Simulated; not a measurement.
Consider the ligand exchange at the Al–I bond: `[CH3][Al]([Cl])[I]` + `O[SiH3]` → `[CH3][Al]([Cl])[O][SiH3]` + HI.

Computed with an electronic-structure code on PBE0-D4/def2-TZVP structures; ΔE is electronic, products minus reactants. CCSD(T)/CBS is the MP2 limit (def2-TZVPP, def2-QZVPP) plus CCSD(T) − MP2 in def2-TZVPP, frozen cores. DFT in def2-TZVPP. def2 core potentials past Kr. For I outer-core shells are correlated without core-valence functions, which leaves a few kJ/mol of doubt a bond. Each species was taken in one conformer, which may not be the lowest.

```tsv
level	ΔE (kcal/mol)	difference from CCSD(T)/CBS
LDA (SPW92)	-1.4	0.2
BLYP-D4	-4.4	-2.8
B97M-V	-4.5	-2.9
BHLYP-D4	-3.7	-2.1
CAM-B3LYP-D4	-5.2	-3.6
r2SCAN0	-1.5	0.1
CCSD/def2-SVP	-5.3	-3.7
SCS-MP2/def2-TZVPP	-3.0	-1.4
CCSD/def2-TZVPP	-3.9	-2.3
HF/CBS(def2)	-4.2	-2.6
CCSD(T)/CBS	-1.6	0
```

Largest T1 diagnostic among the species: 0.011.

Leaving LDA and LC-ωPBE aside and taking each functional with its dispersion term where it has one, the values, not all of them listed here, spread over 5.1 kcal/mol, from CAM-B3LYP-D4 to HSE06-D4. LDA lies −1.2 kcal/mol from PBE without D4. At CCSD(T), def2-SVP lies −3.5 kcal/mol from the extrapolated value and def2-TZVPP −1.8 kcal/mol.

CCSD(T)/CBS has its own doubt, a few kJ/mol and more with outer-core shells, so smaller differences from it don't rank the levels.

Wall times of runs on species here (2 to 11 atoms): BLYP-D4/def2-TZVPP single point (4 runs), 0.3 to 2.6 s each on 2 to 4 threads; CCSD(T)/def2-QZVPP single point, 2.6 s on 2 threads; B97M-V/def2-TZVPP single point (4 runs), 0.9 to 9 s each on 2 to 4 threads; PBE0-D4/def2-TZVP vibrational analysis (4 runs), 3.6 s to 3.7 min each on 2 to 4 threads. The processor wasn't recorded. The program was a development build.
